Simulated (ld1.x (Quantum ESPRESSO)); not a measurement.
Logarithmic derivatives: manganese (Mn), RRKJ

manganese (Mn), norm-conserving RRKJ (Kleinman–Bylander form), made with ld1.x (Quantum ESPRESSO) 7.5 (PBE, scalar-relativistic). Core [Ne], reference 3s2 3p6 3d5 4s2 4p0. Waves: 3p (bound): rc 1.15 bohr; 3d (bound): rc 1.40 bohr; 3s (bound): rc 1.45 bohr. Local part: the s channel. Core correction: a·sin(br)/r model core, default radius (core density twice the valence density). rho0 = 0.02.

Occupied shells without a wave of their own: 4s. They enter only through the test configuration that unscreens the potential, and ld1.x also counts them in the model core charge.

The phase is arctan(r·u′/u) with u = r·R(r), unwrapped; energies in Ry, scanned from -8 to 5 Ry. A pole is an energy at which the radial function vanishes at the test radius. The pseudo phase is shifted by a multiple of π to meet the all-electron one at the reference energy, and phase errors are pseudo minus all-electron; the curves can meet again beyond the range given. Levels narrower than the energy grid can be missing from the lists of poles.

```csv
channel,radius (bohr),reference energy (Ry),"poles, all-electron","poles, pseudo",unbroken range about the reference energy with phases within 0.05 rad,phase error 1 Ry above the reference energy (rad)
s,1.61,-6.31,-5.79,-5.80,below -1.8,-0.006
p,1.61,-4.01,-3.30,-3.31,below 0.5,-0.005
d,1.61,-0.50,0.66,0.63,below 4.1,-0.005
```

The potential misses its own reference levels by up to 1.0 eV, so it is not fit for use. ld1.x takes every shell without a wave as core, so the model core holds the 4s electrons as well and exchange and correlation see them twice. This cancels in the reference configuration, but the file is broken for other ones, and its errors say nothing about a proper core correction.

Phases in the d channel:

```tsv
E (Ry)	all-electron	pseudo
-8.00	1.349	1.347
-7.76	1.345	1.344
-7.52	1.341	1.340
-7.28	1.337	1.336
-7.04	1.333	1.331
-6.80	1.329	1.327
-6.56	1.324	1.322
-6.32	1.319	1.317
-6.08	1.313	1.311
-5.84	1.307	1.305
-5.60	1.301	1.299
-5.36	1.294	1.292
-5.12	1.287	1.284
-4.88	1.279	1.276
-4.64	1.270	1.267
-4.40	1.260	1.257
-4.16	1.249	1.246
-3.92	1.236	1.233
-3.68	1.222	1.219
-3.44	1.206	1.202
-3.20	1.187	1.183
-2.96	1.165	1.160
-2.72	1.138	1.133
-2.48	1.104	1.099
-2.24	1.061	1.055
-2.00	1.004	0.997
-1.76	0.924	0.916
-1.52	0.804	0.796
-1.28	0.610	0.602
-1.04	0.280	0.273
-0.80	-0.229	-0.232
-0.56	-0.747	-0.747
-0.32	-1.090	-1.091
-0.08	-1.292	-1.294
0.16	-1.419	-1.422
0.40	-1.504	-1.509
0.64	-1.567	-1.573
0.88	-1.615	-1.622
1.12	-1.655	-1.663
1.36	-1.689	-1.699
1.60	-1.720	-1.731
1.84	-1.748	-1.760
2.08	-1.774	-1.789
2.32	-1.801	-1.817
2.56	-1.827	-1.846
2.80	-1.855	-1.876
3.04	-1.883	-1.907
3.28	-1.914	-1.942
3.52	-1.948	-1.980
3.76	-1.986	-2.024
4.00	-2.029	-2.073
4.24	-2.079	-2.132
4.48	-2.138	-2.201
4.72	-2.208	-2.285
4.96	-2.295	-2.388
```

Run time: the run behind this took 2.2 s of wall time on one thread (processor not recorded).
